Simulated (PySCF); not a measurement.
# Correlation energy of Ra (radium, neutral)

[Rn] 7s1 8s1, high-spin 3S determinant (an excited configuration). Calculation: PySCF 2.14, in aug-cc-pwCVTZ-X2C (12s11p9d5f, 125 functions); scalar relativity by spin-free X2C-1e. Frozen: [Rn]; 2 electrons correlated.

With two correlated electrons CCSD is exact within the correlated space (frozen core and kept virtual orbitals).

```tsv
level	correlation energy (mhartree)
CCSD	-3.92
```

Diagnostics: T1 = 0.023, D1 = 0.0455, largest double amplitude 0.060.

The outer electron is Rydberg-like, and this basis confines it to a smaller radius and binds it less than a complete one would.

Cost of the coupled-cluster step: roughly 4 core-seconds, for 2 correlated electrons.
